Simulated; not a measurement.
La IV, configuration [Xe].

Method: Dirac Kohn-Sham, SOGGA, spin-unpolarised, spherical densities, finite nucleus; Fermi nuclear charge, rms radius 4.855 fm; computed with a radial shooting solver on a logarithmic mesh with Libxc functionals.

Energy parts (eV):
total: -231082.30
kinetic: 247267.47
electron-nucleus: -561044.01
Hartree: 88123.59
exchange-correlation: -5429.35

Orbitals (lengths in bohr, moments of r in powers of bohr):
orbital  occ.  eigenvalue (eV)   <1/r>
1s1/2       2        -38720.74   61.99
2s1/2       2        -6181.524   14.58
2p1/2       2        -5832.203   14.57
2p3/2       4        -5419.373   13.25
3s1/2       2        -1340.309   5.251
3p1/2       2        -1192.900   5.164
3p3/2       4        -1112.449   4.835
3d3/2       4        -853.8848   4.699
3d5/2       6        -836.6663   4.615
4s1/2       2        -289.0312   2.172
4p1/2       2        -234.7762   2.068
4p3/2       4        -217.6141   1.961
4d3/2       4        -128.6012   1.742
4d5/2       6        -125.6207   1.716
4f5/2       0         -27.4001   1.177
4f7/2       0         -27.1115   1.168
5s1/2       2         -61.5503  0.8628
5p1/2       2         -46.5068  0.7702
5p3/2       4         -43.8449  0.7348
6s1/2       0         -20.0871  0.3764

The highest occupied level is 5p3/2 at -43.845 eV. The density falls to 0.001 e/bohr^3 at r = 3.50 bohr.

Cost: the run behind this took 0.12 s (wall time) on one thread (processor not recorded).
